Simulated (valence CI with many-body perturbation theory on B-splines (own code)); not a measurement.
# Fm69+: electric-dipole lines

Calculated by configuration interaction combined with many-body perturbation theory (CI+MBPT): three valence electrons over a frozen Dirac-Fock core [Ar] 3d10, radial functions for each j: 11 s, 11 p, 9 d, 7 f, 5 g, 2 h, 1 i, with the one-electron correlation potential Σ1, the two-electron term Σ2, the three-electron term Σ3, Breit, model QED; selected CI, second order for the rest (own B-spline code, finite nucleus).

The last digits are not significant, and no measured levels were compared; by estimate large intervals hold to a few tenths of a per cent, small ones and those within an open d or f shell to about a per cent.

Lines 151 to 200 of 281 in falling wavelength, among levels below 14003 × 10³ cm⁻¹, chosen from the strongest by gf and those to the six lowest levels. Wavelengths and rates use the calculated energies. Electric multipoles are in the length gauge, E1 and E2 with the static RPA response of the core. Weak lines are less certain than strong ones. Lines between different terms over intervals too small for the method are left out, as are lines whose strength nearly cancels. The highest levels of a list are the least certain.

Levels are named by their leading jj configuration (3d3/2^4 stands for four electrons in 3d with j = 3/2), which in mixed levels can hold well under half, so a name can repeat and another be missing. Letters in brackets count levels of one name in rising energy.

```
λ vac (nm)                          Upper                       Lower   A (s⁻¹)  S (a.u.) with core polarisation  S without
     1.831  (4p1/2 4p3/2 4d3/2) J=5/2 [b]  (4s 4p1/2 4d3/2) J=3/2 [b]  6.72e+12                         1.22e-01   1.28e-01
     1.830          (4p1/2 4p3/2^2) J=1/2      (4s 4p1/2 4p3/2) J=1/2  2.41e+12                         1.46e-02   1.53e-02
     1.825  (4p1/2 4p3/2 4d3/2) J=3/2 [b]      (4s 4p1/2 4d3/2) J=1/2  2.34e+12                         2.80e-02   2.94e-02
     1.825  (4p1/2 4p3/2 4d5/2) J=7/2 [b]  (4s 4p1/2 4d5/2) J=5/2 [b]  1.85e+12                         4.44e-02   4.65e-02
     1.823      (4p1/2 4p3/2 4d3/2) J=7/2      (4s 4p1/2 4d3/2) J=5/2  6.95e+12                         1.66e-01   1.74e-01
     1.822          (4p1/2 4p3/2^2) J=1/2  (4s 4p1/2 4p3/2) J=3/2 [b]  7.79e+12                         4.65e-02   4.87e-02
     1.819          (4p1/2^2 4p3/2) J=3/2          (4s 4p1/2^2) J=1/2  3.85e+12                         4.57e-02   4.78e-02
     1.818  (4p1/2 4p3/2 4d3/2) J=1/2 [b]      (4s 4p1/2 4d3/2) J=1/2  4.00e+12                         2.37e-02   2.48e-02
     1.816     (4s 4p1/2 4p3/2) J=3/2 [b]          (4s^2 4p1/2) J=1/2  5.70e+12                         6.74e-02   7.06e-02
     1.816  (4p1/2 4p3/2 4d3/2) J=5/2 [a]  (4s 4p1/2 4d3/2) J=3/2 [a]  2.78e+12                         4.93e-02   5.16e-02
     1.815  (4p1/2 4p3/2 4d5/2) J=3/2 [a]  (4s 4p1/2 4d5/2) J=5/2 [a]  1.85e+12                         2.19e-02   2.29e-02
     1.815      (4p1/2 4p3/2 4d5/2) J=1/2      (4s 4p1/2 4d5/2) J=3/2  4.11e+12                         2.42e-02   2.54e-02
     1.814          (4p1/2 4p3/2^2) J=3/2      (4s 4p1/2 4p3/2) J=5/2  8.91e+11                         1.05e-02   1.10e-02
     1.813     (4s 4p3/2 4d3/2) J=5/2 [b]          (4s^2 4d3/2) J=3/2  1.40e+13                         2.46e-01   2.58e-01
     1.811             (4s 4p3/2^2) J=1/2          (4s^2 4p3/2) J=3/2  7.18e+12                         4.21e-02   4.41e-02
     1.810  (4p1/2 4p3/2 4d5/2) J=5/2 [a]  (4s 4p1/2 4d5/2) J=5/2 [a]  5.08e+11                         8.92e-03   9.34e-03
     1.809  (4p1/2 4p3/2 4d5/2) J=3/2 [b]  (4s 4p1/2 4d5/2) J=5/2 [b]  4.79e+12                         5.60e-02   5.87e-02
     1.809          (4p1/2 4p3/2^2) J=5/2      (4s 4p1/2 4p3/2) J=5/2  4.10e+12                         7.19e-02   7.53e-02
     1.809         (4s 4p1/2 4p3/2) J=1/2          (4s^2 4p1/2) J=1/2  1.00e+13                         5.85e-02   6.13e-02
     1.808     (4s 4p3/2 4d3/2) J=1/2 [b]          (4s^2 4d3/2) J=3/2  1.10e+13                         6.42e-02   6.73e-02
     1.806  (4p1/2 4p3/2 4d3/2) J=3/2 [a]  (4s 4p1/2 4d3/2) J=3/2 [a]  4.74e+12                         5.52e-02   5.78e-02
     1.805  (4p1/2 4p3/2 4d3/2) J=1/2 [a]  (4s 4p1/2 4d3/2) J=3/2 [a]  7.11e+12                         4.13e-02   4.32e-02
     1.804     (4s 4p3/2 4d5/2) J=3/2 [b]          (4s^2 4d5/2) J=5/2  8.81e+12                         1.02e-01   1.07e-01
     1.801  (4p1/2 4p3/2 4d5/2) J=7/2 [b]      (4s 4p1/2 4d5/2) J=7/2  2.43e+12                         5.60e-02   5.87e-02
     1.799             (4s 4p3/2^2) J=3/2          (4s^2 4p3/2) J=3/2  1.48e+13                         1.70e-01   1.78e-01
     1.791     (4s 4p3/2 4d5/2) J=5/2 [b]          (4s^2 4d5/2) J=5/2  8.24e+12                         1.40e-01   1.47e-01
     1.778          (4p1/2 4p3/2^2) J=3/2  (4s 4p1/2 4p3/2) J=3/2 [a]  6.38e+12                         7.09e-02   7.42e-02
     1.774  (4p1/2 4p3/2 4d5/2) J=5/2 [b]  (4s 4p1/2 4d5/2) J=5/2 [a]  3.32e+12                         5.50e-02   5.75e-02
     1.774          (4p1/2 4p3/2^2) J=5/2  (4s 4p1/2 4p3/2) J=3/2 [a]  2.06e+10                         3.41e-04   3.59e-04
     1.769  (4p1/2 4p3/2 4d3/2) J=5/2 [b]      (4s 4p1/2 4d3/2) J=5/2  4.86e+11                         7.97e-03   8.36e-03
     1.761          (4p1/2^2 4d5/2) J=5/2          (4s^2 4p3/2) J=3/2  6.44e+08                         1.04e-05   1.09e-05
     1.759  (4p1/2 4p3/2 4d5/2) J=3/2 [b]  (4s 4p1/2 4d5/2) J=5/2 [a]  6.83e+11                         7.33e-03   7.68e-03
     1.742          (4p1/2 4p3/2^2) J=1/2  (4s 4p1/2 4p3/2) J=3/2 [a]  4.23e+11                         2.21e-03   2.32e-03
     1.736  (4p1/2 4p3/2 4d3/2) J=5/2 [b]  (4s 4p1/2 4d3/2) J=3/2 [a]  7.61e+11                         1.18e-02   1.24e-02
     1.710     (4s 4p1/2 4d3/2) J=3/2 [a]          (4s 4p1/2^2) J=1/2  3.57e+11                         3.53e-03   3.70e-03
     1.700     (4s 4p3/2 4d3/2) J=3/2 [a]  (4s 4p1/2 4p3/2) J=3/2 [b]  3.29e+10                         3.19e-04   3.34e-04
     1.699     (4s 4p3/2 4d3/2) J=1/2 [a]  (4s 4p1/2 4p3/2) J=3/2 [b]  4.08e+11                         1.97e-03   2.07e-03
     1.699  (4p1/2 4p3/2 4d3/2) J=3/2 [a]       (4p1/2^2 4p3/2) J=3/2  7.36e+11                         7.12e-03   7.47e-03
     1.698     (4s 4p3/2 4d3/2) J=5/2 [a]  (4s 4p1/2 4p3/2) J=3/2 [b]  3.11e+11                         4.51e-03   4.72e-03
     1.689             (4s 4d3/2^2) J=3/2  (4s 4p1/2 4d3/2) J=3/2 [b]  5.59e+11                         5.32e-03   5.58e-03
     1.680             (4s 4d3/2^2) J=3/2      (4s 4p1/2 4d3/2) J=1/2  8.91e+12                         8.34e-02   8.75e-02
     1.666             (4s 4d3/2^2) J=5/2  (4s 4p1/2 4d3/2) J=3/2 [b]  1.23e+13                         1.68e-01   1.76e-01
     1.660     (4s 4p3/2 4d3/2) J=3/2 [a]      (4s 4p1/2 4p3/2) J=5/2  1.62e+12                         1.47e-02   1.54e-02
     1.658     (4s 4p3/2 4d3/2) J=5/2 [a]      (4s 4p1/2 4p3/2) J=5/2  7.11e+12                         9.60e-02   1.01e-01
     1.648     (4s 4p3/2 4d3/2) J=3/2 [b]      (4s 4p1/2 4p3/2) J=1/2  5.81e+12                         5.14e-02   5.39e-02
     1.645         (4s 4p3/2 4d3/2) J=7/2      (4s 4p1/2 4p3/2) J=5/2  9.14e+12                         1.61e-01   1.68e-01
     1.643             (4s 4d3/2^2) J=1/2  (4s 4p1/2 4d3/2) J=3/2 [b]  1.31e+13                         5.74e-02   6.02e-02
     1.642     (4s 4p3/2 4d3/2) J=3/2 [b]  (4s 4p1/2 4p3/2) J=3/2 [b]  6.47e+12                         5.66e-02   5.94e-02
     1.640  (4p1/2 4p3/2 4d3/2) J=3/2 [b]       (4p1/2^2 4p3/2) J=3/2  1.38e+13                         1.20e-01   1.26e-01
     1.637  (4p1/2 4p3/2 4d3/2) J=5/2 [b]       (4p1/2^2 4p3/2) J=3/2  8.68e+12                         1.13e-01   1.18e-01
```

Cost: the run behind this took 2 min on one thread of Arm Neoverse V1. The host was shared with other jobs.
